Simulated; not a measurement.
Name a neutral molecule of B, C, N, Si and H with HOMO–LUMO gap (B3LYP/def2-TZVPP) between 6.00 and 6.30 eV and size of the dipole moment (B3LYP/def2-TZVPP) between 2.10 and 2.40 D (PBE0-D4/def2-TZVP geometry).

`C=CB(N)[SiH3]` (6.08 eV, 2.26 D); `C=NB[SiH3]` (6.22 eV, 2.39 D); `C=NB(C)[SiH3]` (6.13 eV, 2.21 D); `C=C[SiH2]BN` (6.21 eV, 2.11 D); `C[SiH]([SiH3])BN` (6.24 eV, 2.27 D). Other molecules can fit too; these were computed, each in one conformer that needn't be the lowest.

B3LYP here is the variant with VWN-RPA as its local correlation; programs differ in this.

Wall-clock time of a run on species here: PBE0-D4/def2-TZVP vibrational analysis, 3.7 min. It ran on 2 threads of Intel Xeon Platinum 8259CL. Shared host; development build.
